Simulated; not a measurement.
CHAlNO, SMILES `N#[C][Al-][OH]` (charge -1, multiplicity 1).

Cartesian coordinates (Å):
```xyz
5

N      2.1795    -0.6775     0.1259
C      1.2251    -0.0204     0.0495
Al    -0.4021     1.3662    -0.1018
O     -1.6594     0.1173    -0.0705
H     -1.3432    -0.7855    -0.0031
```
Charge -1, spin multiplicity 1.

Task: Give the natural occupations of the active orbitals, the CASSCF energy and the corrected energy for frozen-core SC-NEVPT2@CASSCF(6e,6o)/aug-cc-pVTZ // PBE0-D3(BJ)/def2-TZVPD.

Result: 
The natural occupations is 1.98, 1.95, 1.95, 0.05, 0.05, 0.02. The CASSCF energy is -409.9472 Ha and the corrected energy comes out as -410.4774 Ha.
